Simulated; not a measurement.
Values are calculated unless marked as measured or tabulated.
Charge is removed step by step from the 6p level of the rutherfordium ion Rf+, starting from [Rn] 5f14 6d1 7s2. Level of theory: scalar-relativistic Kohn-Sham, BLYP, spin-unpolarised, spherical densities, finite nucleus; Fermi nuclear charge, rms radius 5.95 fm (estimated from 0.836 A^(1/3) + 0.57 fm) (a radial shooting solver on a logarithmic mesh with Libxc functionals).

removed (e) = 0: E - E(0) (eV) 0.000; eigenvalue (eV) -41.546; E minus straight line (eV) 0.000
removed (e) = 0.125: E - E(0) (eV) 5.277; eigenvalue (eV) -43.037; E minus straight line (eV) -0.674
removed (e) = 0.25: E - E(0) (eV) 10.742; eigenvalue (eV) -44.550; E minus straight line (eV) -1.160
removed (e) = 0.375: E - E(0) (eV) 16.397; eigenvalue (eV) -46.083; E minus straight line (eV) -1.456
removed (e) = 0.5: E - E(0) (eV) 22.245; eigenvalue (eV) -47.636; E minus straight line (eV) -1.559
removed (e) = 0.625: E - E(0) (eV) 28.288; eigenvalue (eV) -49.207; E minus straight line (eV) -1.467
removed (e) = 0.75: E - E(0) (eV) 34.528; eigenvalue (eV) -50.794; E minus straight line (eV) -1.178
removed (e) = 0.875: E - E(0) (eV) 40.967; eigenvalue (eV) -52.398; E minus straight line (eV) -0.690
removed (e) = 1: E - E(0) (eV) 47.608; eigenvalue (eV) -54.018; E minus straight line (eV) 0.000

Removing the whole electron costs 47.608 eV by Delta-SCF, against 41.546 eV from minus the eigenvalue at the starting occupation. Slater's transition state (half an electron removed) gives 47.636 eV. Integrating minus the eigenvalue over the occupation (Janak's theorem) gives 47.684 eV. In this scalar-relativistic scheme the density is built from large components alone, so the theorem holds only approximately. The mean slope of the eigenvalue, de/dn, is 12.5 eV per electron.

Run times: 9 timed runs behind this took 0.17 to 0.19 s of wall time each (median 0.18 s), on one thread (processor not recorded).
